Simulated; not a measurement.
Kinetic energies: the exact non-interacting value of the Kohn-Sham orbitals and orbital-free approximations, as 100 (|E| - |E exact|)/|E exact|, negative where the magnitude is too small. Species: Au [Xe] 4f14 5d10 6s1; Tc+ [Kr] 4d5 5s1; Hf4+ [Xe] 4f14; B2+ [He] 2s1; Cs [Xe] 6s1. Method: non-relativistic Kohn-Sham, PBE, spin-polarised, spherical densities, point nucleus; computed with a radial shooting solver on a logarithmic mesh with Libxc functionals. Every spin shell is full or empty, so the densities are truly spherical. Functionals are evaluated on that one density, not self-consistently.

| functional | Au | Tc+ | Hf4+ | B2+ | Cs |
|---|---|---|---|---|---|
| exact (hartree) | 17864.8 | 4204.27 | 14318.4 | 23.3362 | 7553.42 |
| Thomas-Fermi | -4.65 | -5.53 | -4.83 | -9.97 | -5.17 |
| von Weizsacker | -64.44 | -56.29 | -63.26 | -4.96 | -59.72 |
| TF + vW/9 | -0.69 | -0.67 | -0.75 | +0.59 | -0.69 |
| TF + vW/5 | +2.47 | +3.21 | +2.51 | +9.04 | +2.89 |
| APBEK | +0.04 | +0.15 | 0.00 | +0.35 | +0.09 |
| Thakkar | -0.79 | -0.50 | -0.80 | +0.62 | -0.63 |
| Pearson | -0.85 | -0.95 | -0.92 | -3.94 | -0.91 |
| DePristo-Kress | -0.21 | -0.06 | -0.24 | -0.12 | -0.13 |
| Ernzerhof | -0.48 | -0.36 | -0.53 | +3.37 | -0.43 |

Time and hardware: 5 timed runs behind this took 0.09 to 0.28 s of wall time each (median 0.23 s), on one thread (processor not recorded).
